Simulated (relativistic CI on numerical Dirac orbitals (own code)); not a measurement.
## Line list: Forbidden lines, Cm6+

These numbers are calculated, not measured: Dirac-Coulomb-Breit CI, orbitals from a KLI potential per configuration, QED by a radiative potential, unscaled Slater integrals (own radial code, finite nucleus).

CI space (outside the closed core [Xe] 4f14 5d10): 5f4.6s2.6p6, 5f3.6s2.6p6.6d, 5f3.6s2.6p6.7s, 5f3.6s2.6p6.5g, 5f4.6s2.6p5.7s, 5f3.6s2.6p6.7d, 5f3.6s2.6p6.8s, 5f5.6s.6p6, 5f2.6s2.6p6.6f.7s, 5f2.6s2.6p6.6d.6f, 5f3.6s2.6p6.9s, 5f3.6s.6p6.7s2, 5f2.6s2.6p6.7s2, 5f.6s2.6p6.6d.7s2, 5f.6s2.6p6.5g.7s2, 5f.6s2.6p6.7s2.7d, 5f.6s2.6p6.7s2.8s. Double excitations out of closed p, d and f shells are left out; levels of such configurations are missing from the list, as are those of other unlisted configurations, and high levels can miss mixing partners.

```csv
λ vac (Å),Lower,Upper,Type,A (s⁻¹),gf,Branching (%)
2516.1,5f4.6s2.6p6 5I_4 [1],5f4.6s2.6p6 3H_5 [28],M1,7.96e+00,8.31e-08,14.9
2549.9,5f4.6s2.6p6 5I_4 [1],5f4.6s2.6p6 5G_5 [26],M1,4.86e+00,5.22e-08,14.7
2969.6,5f4.6s2.6p6 5I_4 [1],5f4.6s2.6p6 5G_4 [18],M1,1.02e+01,1.22e-07,14.8
3025.3,5f4.6s2.6p6 5I_5 [2],5f4.6s2.6p6 3H_5 [28],M1,8.95e+00,1.35e-07,16.8
3447.0,5f4.6s2.6p6 5I_4 [1],5f4.6s2.6p6 5F_4 [16],M1,9.95e+00,1.59e-07,27.7
3532.4,5f4.6s2.6p6 5I_5 [2],5f4.6s2.6p6 5F_5 [21],M1,7.18e+00,1.48e-07,23.3
3664.7,5f4.6s2.6p6 5I_6 [3],5f4.6s2.6p6 3H_5 [28],M1,2.26e+01,5.02e-07,42.5
3705.6,5f4.6s2.6p6 5I_5 [2],5f4.6s2.6p6 5G_4 [18],M1,1.90e+01,3.52e-07,27.4
4436.2,5f4.6s2.6p6 5I_6 [3],5f4.6s2.6p6 5F_5 [21],M1,1.01e+01,3.28e-07,32.7
4480.0,5f4.6s2.6p6 5I_5 [2],5f4.6s2.6p6 5F_4 [16],M1,7.25e+00,1.96e-07,20.1
4558.3,5f4.6s2.6p6 5I_7 [5],5f4.6s2.6p6 3L_8 [25],M1,3.90e+00,2.06e-07,17.1
4678.2,5f4.6s2.6p6 5I_5 [2],5f4.6s2.6p6 5F_5 [15],M1,8.07e+00,2.91e-07,32.6
4939.1,5f4.6s2.6p6 3G_4 [7],5f4.6s2.6p6 3F_4 [30],M1,1.91e+01,6.30e-07,41.8
5005.4,5f4.6s2.6p6 5I_4 [1],5f4.6s2.6p6 3G_4 [7],M1,3.37e+01,1.14e-06,84.0
5059.4,5f4.6s2.6p6 3G_4 [7],5f4.6s2.6p6 3H_5 [28],M1,7.92e+00,3.35e-07,14.9
5168.9,5f4.6s2.6p6 5F_1 [6],5f4.6s2.6p6 3F_2 [23],M1,1.75e+01,3.50e-07,37.5
5198.0,5f4.6s2.6p6 3G_4 [7],5f4.6s2.6p6 5G_5 [26],M1,8.27e+00,3.69e-07,25.0
5199.9,5f4.6s2.6p6 5I_5 [2],5f4.6s2.6p6 3K_6 [13],M1,4.49e+01,2.37e-06,83.6
5355.8,5f4.6s2.6p6 5I_8 [8],5f4.6s2.6p6 3M_9 [27],M1,1.47e+01,1.20e-06,55.5
5452.4,5f4.6s2.6p6 5F_1 [6],5f4.6s2.6p6 3P_1 [22],M1,2.32e+01,3.10e-07,49.0
6385.7,5f4.6s2.6p6 5F_1 [6],5f4.6s2.6p6 3D_2 [19],M1,2.35e+01,7.20e-07,40.4
6406.8,5f4.6s2.6p6 5I_6 [3],5f4.6s2.6p6 5F_5 [15],M1,5.32e+00,3.60e-07,21.5
6508.2,5f4.6s2.6p6 5I_6 [3],5f4.6s2.6p6 3L_7 [14],M1,2.87e+01,2.73e-06,69.5
6972.6,5f4.6s2.6p6 3K_6 [13],5f4.6s2.6p6 3K_7 [31],M1,5.06e+01,5.53e-06,55.1
7301.2,5f4.6s2.6p6 3G_4 [7],5f4.6s2.6p6 5G_4 [18],M1,1.68e+01,1.21e-06,24.3
7330.5,5f4.6s2.6p6 5S_2 [11],5f4.6s2.6p6 3F_2 [23],M1,2.49e+01,1.00e-06,53.6
7427.4,5f4.6s2.6p6 5I_6 [3],5f4.6s2.6p6 3K_6 [13],M1,8.79e+00,9.45e-07,16.4
7524.7,5f4.6s2.6p6 5I_5 [2],5f4.6s2.6p6 3G_4 [7],M1,6.40e+00,4.89e-07,16.0
7637.7,5f4.6s2.6p6 5I_7 [5],5f4.6s2.6p6 3M_8 [17],M1,1.06e+01,1.58e-06,41.0
7944.9,5f4.6s2.6p6 5F_3 [9],5f4.6s2.6p6 3G_3 [20],M1,1.34e+01,8.88e-07,27.5
8038.4,5f4.6s2.6p6 3L_7 [14],5f4.6s2.6p6 3K_7 [31],M1,2.08e+01,3.02e-06,22.6
8157.0,5f4.6s2.6p6 5F_3 [9],5f4.6s2.6p6 3D_2 [19],M1,1.79e+01,8.91e-07,30.7
8906.4,5f4.6s2.6p6 3L_7 [14],5f4.6s2.6p6 3L_8 [25],M1,1.71e+01,3.45e-06,75.1
8967.2,5f4.6s2.6p6 5F_5 [15],5f4.6s2.6p6 5G_5 [26],M1,1.13e+01,1.49e-06,34.0
9167.6,5f4.6s2.6p6 5G_2 [10],5f4.6s2.6p6 3G_3 [20],M1,3.24e+01,2.85e-06,66.4
9336.8,5f4.6s2.6p6 5I_7 [5],5f4.6s2.6p6 3L_7 [14],M1,1.25e+01,2.46e-06,30.3
10615.4,5f4.6s2.6p6 3M_8 [17],5f4.6s2.6p6 3M_9 [27],M1,1.18e+01,3.77e-06,44.4
10809.3,5f4.6s2.6p6 5I_8 [8],5f4.6s2.6p6 3M_8 [17],M1,1.51e+01,4.51e-06,58.5
11071.8,5f4.6s2.6p6 3G_4 [7],5f4.6s2.6p6 5F_4 [16],M1,9.37e+00,1.55e-06,26.1
11397.2,5f4.6s2.6p6 5F_2 [4],5f4.6s2.6p6 5G_3 [12],M1,1.10e+01,1.49e-06,65.8
11525.2,5f4.6s2.6p6 5G_3 [12],5f4.6s2.6p6 5G_4 [18],M1,2.09e+01,3.75e-06,30.3
12366.6,5f4.6s2.6p6 3G_4 [7],5f4.6s2.6p6 5F_5 [15],M1,1.09e+01,2.74e-06,44.0
14950.0,5f4.6s2.6p6 5I_4 [1],5f4.6s2.6p6 5I_5 [2],M1,1.64e+01,6.03e-06,100.0
17339.0,5f4.6s2.6p6 5I_5 [2],5f4.6s2.6p6 5I_6 [3],M1,1.27e+01,7.45e-06,100.0
21482.7,5f4.6s2.6p6 5I_6 [3],5f4.6s2.6p6 5I_7 [5],M1,5.37e+00,5.58e-06,100.0
```

Terms are leading LS components. Brackets give the number of a level in order of energy, since labels repeat. The list gives strong lines, with weight on those to low levels, among the lowest 400 of 5068 levels, so that lines to higher ones, which can be the strongest, are missing. Levels whose partners in the same complex of configurations lie outside the list can be far off, and so can their lines. Rates are taken at the computed energies, electric ones in the length gauge.

At this charge configurations can still be misplaced by up to about 7 % of their energy. Terms inside the open d or f shell come out 10 to 20 % too wide with unscaled integrals. Levels and lines within the n = 5 or 6 shells can be off by up to 10 % or somewhat more, and those that change n by about 2 %, since core polarisation is missing.

LS names give the leading component of a level, which can be under half, so a name can repeat, a term be missing and a line seem to break the LS rules.

Time and hardware: the run behind this took 8 s (wall time) on one thread of Arm Neoverse V1. The host was shared with other jobs.
